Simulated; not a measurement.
Species: C2H10Si2 (charge 0, singlet). 
Coordinates optimised at B3LYP-D3(BJ)/def2-TZVP:
```xyz
14

Si     2.1730    -0.4399    -0.6001
C      0.3460     0.0043    -0.6891
C     -0.3460    -0.0043     0.6891
Si    -2.1730     0.4399     0.6001
H      2.8857     0.5271     0.2714
H      2.7985    -0.4196    -1.9456
H      2.3350    -1.7960    -0.0196
H      0.2507     0.9895    -1.1562
H     -0.1491    -0.6974    -1.3675
H     -0.2507    -0.9895     1.1562
H      0.1491     0.6974     1.3675
H     -2.3350     1.7960     0.0196
H     -2.7985     0.4196     1.9456
H     -2.8857    -0.5271    -0.2714
```
Charge 0, spin multiplicity 1.

Atomisation energy built up term by term with the program (kcal/mol; UHF references for open shells; valence terms freeze the core; atomic spin-orbit terms are left out). Basis-set limits of correlation are two-point, X^-3; Hartree-Fock from the larger set.

```
term                                                    basis  kcal/mol
-----------------------  ------------------------------------  --------
Hartree-Fock                                  aug-cc-pV(Q+d)Z    870.72
CCSD correlation         CBS(aug-cc-pV(T+d)Z,aug-cc-pV(Q+d)Z)         …
(T)                      CBS(aug-cc-pV(T+d)Z,aug-cc-pV(Q+d)Z)         …
core correlation                                    cc-pwCVTZ      2.07
scalar relativity (X2C)            cc-pVTZ-DK against cc-pVTZ     -1.69
sum: De                                                               …
```

**Question.** Some entries are withheld; supply them.

**Answer.** 
- CCSD correlation, kcal/mol: 247.35
- (T), kcal/mol: 10.90
- sum: De, kcal/mol: 1129.3
